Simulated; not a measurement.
Results of a calculation; reference values are marked as such.
Fractional charge and spin in the 7s shell of livermorium: the spin-up occupation runs from 0 to 1 and the spin-down occupation from 0 to 1; the fullest corner is Lv, [Rn] 5f14 6d10 7p(up 2, down 2) 7s(up 1, down 1). Level of theory: scalar-relativistic Kohn-Sham, PBEsol, spin-polarised, spherical densities, point nucleus (a radial shooting solver on a logarithmic mesh with Libxc functionals). Energy (eV) minus the two flat planes that join the four corners (they meet along the diagonal where the two added fractions sum to one electron); zero is where a piecewise linear energy would lie.

\begin{tabular}{lrrrrr}
down \ up & 0 & 0.25 & 0.5 & 0.75 & 1 \\ \hline
0 & 0.000 & -0.933 & -1.237 & -0.923 & 0.000 \\
0.25 & -0.933 & -1.193 & -0.835 & 0.129 & -0.848 \\
0.5 & -1.237 & -0.835 & 0.172 & -0.763 & -1.120 \\
0.75 & -0.923 & 0.129 & -0.763 & -1.078 & -0.831 \\
1 & 0.000 & -0.848 & -1.120 & -0.831 & 0.000 \\
\end{tabular}

Corners above the fullest one (they belong to Lv+ and the next ion): (up 1, down 0) 26.435 eV, (up 0, down 1) 26.435 eV, (up 0, down 0) 63.012 eV. With half an added electron in each spin the energy lies 0.172 eV from the planes, and with half an added electron in spin up alone -1.237 eV. The planes are only a guide here: the flat-plane condition holds for ground states with one frontier orbital, while this shell lies below other occupied shells, so the corners above the fullest one are inner-hole states and not the ground states of those ions.

Time and hardware: 15 timed runs behind this took 0.45 to 0.55 s of wall time each (median 0.49 s), on one thread of Intel Xeon Platinum 8488C. The hosts were shared with other jobs.
